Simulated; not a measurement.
Hf21+, configuration [Ar] 3d10 4s2 4p5.5 4d10 4f5 5s0.5 (fractional occupations, a model configuration). Method: scalar-relativistic Kohn-Sham, TASK exchange with Perdew-Wang LDA correlation, spin-polarised, spherical densities, finite nucleus; open shells are filled with parallel spins first (spin-orbit coupling, left out, can overturn this in heavy ions); meta-GGA in the generalised Kohn-Sham scheme; Fermi nuclear charge, rms radius 5.347 fm; computed with a radial shooting solver on a logarithmic mesh with Libxc functionals.

Normalised radial functions P(r) = r R(r), r in bohr:

r,4s down,4p up
0.002272,0.2687,0.0169
0.002958,0.3171,0.0263
0.003821,0.3653,0.0402
0.004976,0.4115,0.0618
0.006479,0.4461,0.0943
0.008437,0.4569,0.1420
0.01099,0.4274,0.2095
0.01419,0.3426,0.2976
0.01848,0.1817,0.4115
0.02406,-0.0564,0.5389
0.03133,-0.3444,0.6528
0.0408,-0.6072,0.7013
0.05312,-0.7194,0.6113
0.06862,-0.5545,0.3283
0.08936,-0.0536,-0.1639
0.1164,0.6182,-0.7141
0.1515,1.0427,-1.0110
0.1973,0.7723,-0.7283
0.2569,-0.2217,0.1615
0.3318,-1.3074,1.1706
0.4321,-1.7747,1.6993
0.5626,-1.3849,1.4423
0.7326,-0.6738,0.7834
0.954,-0.1937,0.2618
1.242,-0.0292,0.0482
1.605,-0.0022,0.0045
2.089,-0.0001,0.0002
2.721,0.0000,0.0000

4s down: eigenvalue -1086.1 eV, 3 radial nodes at r = 0.0227, 0.0913, 0.244 bohr, <r> = 0.455 bohr, 90 % of the charge inside 0.649 bohr. 4p up: eigenvalue -956.67 eV, 2 radial nodes at r = 0.0826, 0.247 bohr, <r> = 0.475 bohr, 90 % of the charge inside 0.684 bohr.

Empty levels of this run are not shown, since the potential may be unsettled where no density lies.

The run behind this took 0.19 s on one thread (processor not recorded).
